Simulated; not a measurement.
C$_{3}$H$_{8}$BN (`BNCC=C`). Total charge 0; spin multiplicity 1.

Cartesian coordinates in Å:
```
B -0.536 2.249 -0.643
N -0.101 1.206 0.155
C -0.585 -0.161 0.147
C 0.489 -1.136 -0.216
C 0.877 -2.139 0.558
H -0.019 3.322 -0.524
H -1.418 2.046 -1.429
H 0.652 1.357 0.810
H -1.399 -0.208 -0.583
H -1.006 -0.427 1.123
H 0.968 -0.972 -1.179
H 0.417 -2.314 1.526
H 1.659 -2.824 0.254
```

(1) What are the harmonic wavenumbers in cm⁻¹ at PBE0-D4/def2-TZVP (finite differences of forces, unscaled)? (Estimate.)

(2) Is this a minimum?

(3) Give the ideal-gas thermochemistry at 298.15 K and 1 bar (rigid rotor, harmonic oscillator; point group C1, symmetry number 1).

Results:

(1) Computed: 91, 99, 296, 364, 437, 491, 663, 816, 887, 915, 964, 980, 997, 1035, 1078, 1168, 1199, 1271, 1312, 1333, 1370, 1451, 1479, 1535, 1726, 2569, 2653, 3037, 3092, 3148, 3160, 3240, 3606.

(2) Yes, all 33 modes are real.

(3) Zero-point energy 289.9 kJ/mol; H(298) − E = 308.6 kJ/mol; entropy 321.1 J/(mol·K), of which translation 161.6, rotation 106.4, vibration 53.1; G(298) − E = 212.8 kJ/mol. Modes under 100 cm⁻¹ are hindered rotations or soft bends, so the harmonic entropy is rough.

Wall times of runs on this molecule (13 atoms): PBE0-D4/def2-TZVP relaxation, 20 s; PBE0-D4/def2-TZVP vibrational analysis, 2.8 min. They ran on 4 threads of Arm Neoverse V1. The hosts were shared, so the times are rough. The program was a development build.
